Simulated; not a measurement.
Results of a calculation; reference values are marked as such.
Cn I, 112 electrons, occupied as [Rn] 5f14 6d10 7s1 7p1 (a chosen configuration; the ground configuration is not known).

Code: a radial shooting solver on a logarithmic mesh with Libxc functionals. Model: scalar-relativistic Kohn-Sham, r2SCAN, spin-polarised, spherical densities, finite nucleus; open shells are filled with parallel spins first (spin-orbit coupling, left out, can overturn this in heavy ions); meta-GGA in the generalised Kohn-Sham scheme; Fermi nuclear charge, rms radius 6.07 fm (estimated from 0.836 A^(1/3) + 0.57 fm).

Energy parts (eV):
total: -1276618.57
kinetic: 1689450.53
electron-nucleus: -3402250.70
Hartree: 454738.80
exchange-correlation: -18557.21

Orbitals (lengths in bohr, moments of r in powers of bohr; <r^-3> diverges for s and p1/2):
orbital  occ.  eigenvalue (eV)      <r^4>  <r^-3>
1s up       1        -192340.3  6.225e-08       -
1s down     1        -192340.2  6.225e-08       -
2s up       1        -39196.86  7.571e-06       -
2s down     1        -39196.85  7.571e-06       -
2p up       3        -29448.48  9.221e-06  116200
2p down     3        -29448.47  9.221e-06  116200
3s up       1        -10520.26  0.0002696       -
3s down     1        -10520.24  0.0002696       -
3p up       3        -7914.349  0.0004016   30640
3p down     3        -7914.336  0.0004016   30640
3d up       5        -6327.285  0.0003253    2680
3d down     5        -6327.276  0.0003253    2680
4s up       1        -3010.030   0.005029       -
4s down     1        -3010.007   0.005029       -
4p up       3        -2165.538   0.008178    8908
4p down     3        -2165.510   0.008178    8909
4d up       5        -1559.184   0.009992   735.5
4d down     5        -1559.156   0.009992   735.6
4f up       7        -997.0033   0.009118   172.1
4f down     7        -996.9792   0.009117   172.1
5s up       1        -778.6607    0.07384       -
5s down     1        -778.6373    0.07383       -
5p up       3        -499.9877     0.1343    2508
5p down     3        -499.9599     0.1343    2509
5d up       5        -279.0381     0.2306   184.0
5d down     5        -278.9880     0.2305   184.0
5f up       7         -76.2644     0.5769   31.41
5f down     7         -76.2075     0.5761   31.41
6s up       1        -140.0831      1.315       -
6s down     1        -140.0539      1.314       -
6p up       3         -65.2531      3.470   493.7
6p down     3         -65.2361      3.397   495.1
6d up       5         -11.1055      22.41   19.64
6d down     5         -10.4673      19.64   20.62
7s up       1         -12.2761      67.41       -
7s down     0         -10.5112      64.22       -
7p up       1          -2.3391      694.4   28.86

The highest occupied level is 7p up at -2.339 eV. The configuration is held as typed, so some empty levels lie below it. The spin density at the nucleus is 1893 e/bohr^3 (1s 7, 2s 5, 3s 2, 4s -0, 5s 4, 6s 23, 7s 1853). The density falls to 0.001 e/bohr^3 at r = 4.62 bohr. Summed over all electrons, <r^2> = 88.74 bohr^2, which gives a Langevin (diamagnetic) susceptibility term of -70.3 x 10^-6 cm^3/mol. The electron density at the nucleus is 4.052e+07 e/bohr^3 (large components only). Spin moment in Bohr magnetons: 2.

Time and hardware: the run behind this needed 0.43 s (wall time) on one thread (processor not recorded).
